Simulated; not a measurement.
Reaction: CdCl2 (SMILES [Cl][Cd][Cl]) → CdCl2 (parent SMILES [Cl][Cd][Cl], triplet)
Each species at its own B3LYP-D3(BJ)/def2-TZVP minimum. The singlet is linear; the triplet is sharply bent, with longer Cd-Cl distances and the two Cl atoms drawn close together.

Quantity: adiabatic triplet-singlet gap (electronic), in kcal/mol. Open shells are spin-unrestricted; no spin-orbit coupling. Cores are frozen in correlated methods (noble-gas shells, and filled d and f shells in the p block). Past Kr the def2 sets carry scalar-relativistic core potentials. CBS(X,Y): correlation extrapolated as X^-3, Hartree-Fock from the larger set. A bracket is a step between two methods taken in the basis named. The UHF reference of CdCl2 (parent SMILES [Cl][Cd][Cl], triplet) is spin-contaminated (<S^2> up to 0.03 over the pure value in the sets run). The spin of CdCl2 (parent SMILES [Cl][Cd][Cl], triplet) was assumed, and the state is the lowest solution found for it.

CCSD(T)/CBS(def2-TZVPP,def2-QZVPP) + [CCSDT(Q) - CCSD(T)]/def2-SVP gives 77.2 kcal/mol.

Question: What does PBE/def2-TZVPD give here, and how do the other levels compare?

Answer: PBE gives 65.7 kcal/mol, 11.5 kcal/mol below it. Differences of the others: r2SCAN/def2-TZVPD -10.1; PBE0/def2-TZVPD -6.8; wB97M-V/def2-TZVPD -1.2; CCSD(T)/CBS(def2-TZVPP,def2-QZVPP) 0.6 kcal/mol.
